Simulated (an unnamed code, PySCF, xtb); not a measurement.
Energy difference 4 R1 + R2 → 3 P1 + P2 + P3, each structure at its B3LYP-D3(BJ)/def2-TZVP stationary point, reached from a drawn start (curvature not checked).
P1, CH4 (SMILES C) (charge 0, multiplicity 1, Z-matrix in Å and degrees):
```
C
H 1 1.0893
H 1 1.0893 2 109.47
H 1 1.0893 2 109.47 3 -120.00
H 1 1.0893 2 109.47 3 120.00
```
R1, H2 (SMILES [H][H]) (charge 0, multiplicity 1):
```xyz
2

H      0.00000     0.00000     0.37199
H      0.00000     0.00000    -0.37199
```
P2: HF (SMILES F), charge 0, multiplicity 1.
P3: SiH4 (SMILES [SiH4]), charge 0, multiplicity 1.
R2, C3H9FSi (SMILES C[Si](C)(C)F) (charge 0, multiplicity 1, Z-matrix in Å and degrees):
```
Si
F 1 1.6196
C 1 1.8648 2 107.27
H 3 1.0920 1 111.15 2 60.14
H 3 1.0920 4 107.96 1 122.15
H 3 1.0929 4 107.83 5 116.26
C 1 1.8648 2 107.27 3 -120.00
H 7 1.0920 1 111.15 2 60.14
H 7 1.0920 8 107.96 1 122.15
H 7 1.0929 8 107.83 9 116.26
C 1 1.8648 2 107.27 7 -120.00
H 11 1.0920 1 111.15 2 -60.14
H 11 1.0920 12 107.96 1 -122.15
H 11 1.0929 12 107.83 13 -116.26
```

| level | reaction energy (kcal/mol) | minus MP2/CBS(cc-pV(T+d)Z, cc-pV(Q+d)Z) + ΔCCSD(T)/cc-pV(T+d)Z |
|---|---|---|
| GFN2-xTB | -41.11 | -54.38 |
| HF/cc-pV(D+d)Z | -10.79 | -24.06 |
| HF/cc-pV(T+d)Z | -2.24 | -15.51 |
| HF/cc-pV(Q+d)Z | -1.91 | -15.17 |
| PBE/def2-TZVPP | 9.11 | -4.16 |
| PBE-D4/def2-TZVPP | 12.97 | -0.30 |
| r2SCAN-D3(BJ)/def2-TZVPP | 16.02 | 2.76 |
| r2SCAN-D4/def2-TZVPP | 15.94 | 2.68 |
| B97M-V/def2-TZVPP | 11.10 | -2.16 |
| B3LYP-D3(BJ)/def2-TZVPP | 11.27 | -2.00 |
| B3LYP-D4/def2-TZVPP | 11.40 | -1.87 |
| PBE0/def2-TZVPP | 7.54 | -5.73 |
| BHLYP-D3(BJ)/def2-TZVPP | 9.11 | -4.16 |
| BHLYP-D4/def2-TZVPP | 9.08 | -4.19 |
| wB97X-V/def2-TZVPP | 11.90 | -1.37 |
| B2PLYP-D4/def2-TZVPP | 11.66 | -1.61 |
| MP2/cc-pV(T+d)Z | 15.88 | 2.62 |
| SCS-MP2/cc-pV(Q+d)Z | 12.80 | -0.47 |
| CCSD/cc-pV(D+d)Z | -1.57 | -14.83 |
| MP2/CBS(cc-pV(T+d)Z, cc-pV(Q+d)Z) + ΔCCSD(T)/cc-pV(T+d)Z | 13.27 | 0.00 |

 The comparison column counts from a level with limits of its own.

P less R. No zero-point or thermal terms.

Frozen-core correlation throughout. CBS: X⁻³ extrapolation of the correlation energy, Hartree–Fock from the larger set.

Run with the unnamed code; PySCF for the D3/D4 terms; xtb for the GFN methods. Each number belongs to the level named beside it.
